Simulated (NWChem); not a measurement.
```csv
,SMILES,formula,geometry optimised at
A,[Al]([F])([SiH3])[F],AlSiH3F2,PBE0/def2-SVP
B,[F][Bi]([F])[SiH3],SiBiH3F2,PBE0/def2-SVP
C,[AsH2][GeH3],GeAsH5,PBE0/def2-SVP
D,FB(F)[SiH3],BSiH3F2,PBE0/def2-SVP
```

Task: Rank by vertical ionisation energy (ΔSCF), lowest first, as NWChem gives it at PBE/def2-SVP; def2 core potentials past Kr.

Result: B (9.08 eV), C (9.52 eV), A (10.66 eV), D (11.12 eV)
